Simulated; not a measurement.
Values are calculated unless marked as measured or tabulated.
Species: the fermium ion Fm48+. Configuration: [Kr] 4d10 4f6 (the NIST ground configuration). Level of theory: scalar-relativistic Kohn-Sham, PBE, spin-unpolarised, spherical densities, point nucleus (a radial shooting solver on a logarithmic mesh with Libxc functionals).

Normalised radial functions P(r) = r R(r), r in bohr:

r              4s       4p       4d
0.00186    0.5495   0.0436   0.0005
0.002666   0.6245   0.0757   0.0013
0.003821   0.6670   0.1300   0.0033
0.005477   0.6402   0.2188   0.0083
0.007851   0.4948   0.3564   0.0207
0.01125    0.1854   0.5506   0.0506
0.01613   -0.2846   0.7798   0.1190
0.02293   -0.7729   0.9518   0.2586
0.03287   -0.9828   0.8852   0.5217
0.04712   -0.5019   0.3439   0.9139
0.06753    0.6439  -0.6403   1.2809
0.0968     1.4199  -1.3470   1.1919
0.1387     0.4597  -0.6637   0.1867
0.1989    -1.6213   1.2295  -1.3848
0.2828    -2.2596   2.2067  -2.1145
0.4053    -1.1091   1.3472  -1.3761
0.5809    -0.1915   0.3052  -0.3729
0.8327    -0.0086   0.0196  -0.0319

4s: eigenvalue -3863.8 eV, 3 radial nodes at r = 0.0131, 0.0560, 0.151 bohr, <r> = 0.269 bohr, 90 % of the charge inside 0.382 bohr. 4p: eigenvalue -3348.5 eV, 2 radial nodes at r = 0.0540, 0.159 bohr, <r> = 0.289 bohr, 90 % of the charge inside 0.414 bohr. 4d: eigenvalue -2914.4 eV, 1 radial node at r = 0.145 bohr, <r> = 0.292 bohr, 90 % of the charge inside 0.426 bohr.

Timing: the run behind this took 0.12 s of wall time on one thread (processor not recorded).
